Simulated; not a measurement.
Gas-phase electronic energies from the program, PBE0-D4/def2-TZVP geometries. CBS: MP2 limit from def2 TZ/QZ plus the TZ coupled-cluster correction, frozen cores. Functionals use def2-TZVPP. HSE06 is defined as in plane-wave codes. For Ga, Li outer-core shells are correlated without core-valence functions, which leaves a few kJ/mol of doubt a bond. Scalar relativity is left out up to krypton. Each species was taken in one conformer, which may not be the lowest.

`[NH2][GaH][OH]` + `[Li][O]C` → `[CH3][Ga]([NH2])[OH]` + `[Li][OH]`  (redistribution)

| level | ΔE (kJ/mol) | difference from CCSD(T)/CBS |
| --- | --- | --- |
| LDA (SPW92) | -80.7 | 17.9 |
| BLYP-D4 | -81.1 | 17.5 |
| HSE06-D4 | -85.7 | 12.9 |
| CAM-B3LYP-D4 | -82.5 | 16.1 |
| HSE06 | -83.9 | 14.7 |
| CAM-B3LYP | -80.4 | 18.2 |
| CCSD(T)/def2-SVP | -60.9 | 37.7 |
| MP2/def2-TZVPP | -100.5 | -1.9 |
| CCSD(T)/def2-TZVPP | -91.4 | 7.2 |
| MP2/CBS(def2) | -107.6 | -9.0 |
| CCSD(T)/CBS | -98.6 | 0 |

Largest T1 diagnostic among the species: 0.014.

The D4 term adds −3.0 kJ/mol with B3LYP and −1.8 kJ/mol with PBE0; it sums over pairs of atoms, weighted by their polarisabilities, and B3LYP, whose exchange is more repulsive, gets the larger term. At CCSD(T), def2-SVP lies +37.7 kJ/mol from the extrapolated value and def2-TZVPP +7.2 kJ/mol. Leaving LDA and LC-ωPBE aside and taking each functional with its dispersion term where it has one, the values, not all of them listed here, spread over 15.8 kJ/mol, from PBE-QIDH to B97M-V.

B3LYP here is the variant with VWN-RPA as its local correlation; programs differ in this.

CCSD(T)/CBS has its own doubt, a few kJ/mol and more with outer-core shells, so smaller differences from it don't rank the levels.

Wall times of runs on species here (3 to 10 atoms): LC-wPBE/def2-TZVPP single point, 0.71 s on 2 threads; PBE0-D4/def2-TZVPP single point (4 runs), 0.51 to 1.8 s each on 2 to 4 threads; B97M-V/def2-TZVPP single point (4 runs), 1.6 to 4.1 s each on 2 to 4 threads; PBE0-D4/def2-TZVP vibrational analysis (4 runs), 5.5 to 90 s each on 2 to 4 threads. They ran on AMD EPYC 7R13 or Intel Xeon Platinum 8581C (where recorded). Some hosts were shared, so the times are rough. The program was a development build.
